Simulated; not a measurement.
Mn(nacnacMe)2 (C14H26MnN4), relaxed as a sextet with UKS PBE-D4/def2-SVP, starting from the GFN2-xTB geometry. Force threshold 0.03 eV/Å.

Single mean-field runs in def2-SVP are fitted with def2-universal-jkfit.

Start:

```xyz
45

Mn    0.001   -0.017   -0.007
N    -0.372   -0.947    1.850
C    -1.740   -1.318    2.176
C     0.575   -1.219    2.729
C     0.214   -1.896    4.033
C     1.934   -0.924    2.554
C     2.631   -0.321    1.496
C     4.122   -0.165    1.697
N     2.074    0.100    0.375
C     2.931    0.702   -0.634
H    -1.841   -2.401    2.316
H    -2.391   -1.013    1.351
H    -2.085   -0.823    3.092
H    -0.496   -1.288    4.594
H    -0.253   -2.862    3.844
H     1.093   -2.054    4.650
H     2.560   -1.212    3.386
H     4.431   -0.557    2.661
H     4.404    0.886    1.645
H     4.669   -0.696    0.918
H     3.700    0.000   -0.980
H     3.436    1.598   -0.252
H     2.315    0.990   -1.491
N    -1.023    1.769   -0.473
C    -0.923    2.887    0.453
C    -1.742    1.930   -1.569
C    -2.430    3.252   -1.827
C    -1.929    0.945   -2.550
C    -1.457   -0.372   -2.655
C    -1.898   -1.130   -3.887
N    -0.680   -0.963   -1.766
C    -0.279   -2.339   -2.011
H    -0.472    3.766   -0.025
H    -0.292    2.588    1.295
H    -1.907    3.178    0.842
H    -3.118    3.488   -1.015
H    -1.697    4.056   -1.887
H    -2.991    3.227   -2.756
H    -2.551    1.258   -3.377
H    -2.509   -0.507   -4.533
H    -2.480   -2.007   -3.604
H    -1.033   -1.473   -4.454
H     0.300   -2.432   -2.939
H    -1.148   -3.005   -2.084
H     0.347   -2.675   -1.179
```

```tsv
step	energy (eV)	largest force component (eV/Å)	SCF passes
1	-52173.4140	0.904	22
2	-52173.6898	0.349	23
3	-52173.7255	0.083	23
4	-52173.7263	0.026	17
```

Force components are those of the run's own axes.

End:

Cartesian coordinates in Å:
```
Mn 0.000 -0.015 -0.006
N -0.399 -0.933 1.797
C -1.784 -1.281 2.070
C 0.544 -1.210 2.705
C 0.144 -1.885 4.004
C 1.924 -0.917 2.543
C 2.615 -0.307 1.462
C 4.115 -0.145 1.623
N 2.029 0.125 0.338
C 2.837 0.736 -0.704
H -1.938 -2.377 2.217
H -2.415 -0.975 1.211
H -2.192 -0.775 2.976
H -0.595 -1.273 4.563
H -0.344 -2.865 3.813
H 1.017 -2.057 4.659
H 2.561 -1.212 3.388
H 4.465 -0.540 2.593
H 4.412 0.923 1.556
H 4.664 -0.672 0.814
H 3.616 0.050 -1.111
H 3.365 1.657 -0.364
H 2.183 1.028 -1.551
N -0.983 1.747 -0.434
C -0.848 2.830 0.527
C -1.720 1.928 -1.537
C -2.398 3.266 -1.761
C -1.918 0.941 -2.539
C -1.433 -0.391 -2.628
C -1.853 -1.183 -3.852
N -0.648 -0.973 -1.713
C -0.216 -2.347 -1.906
H -0.379 3.743 0.091
H -0.202 2.498 1.364
H -1.822 3.147 0.967
H -3.091 3.509 -0.928
H -1.655 4.091 -1.798
H -2.974 3.278 -2.704
H -2.551 1.258 -3.379
H -2.488 -0.582 -4.527
H -2.419 -2.095 -3.565
H -0.969 -1.533 -4.427
H 0.395 -2.487 -2.829
H -1.065 -3.067 -1.971
H 0.412 -2.659 -1.047
```

By distances, no bond broke or formed. The bond that changes most is Mn1–N9, from 2.11 to 2.06 Å (atoms count from 1).

No frequencies were taken in this run, so the end may be a saddle point.

Hardware: 2 threads of AMD EPYC 7R13 on a shared host and a share (18 GiB) of an NVIDIA H100 80GB HBM3. Wall time 20 s.
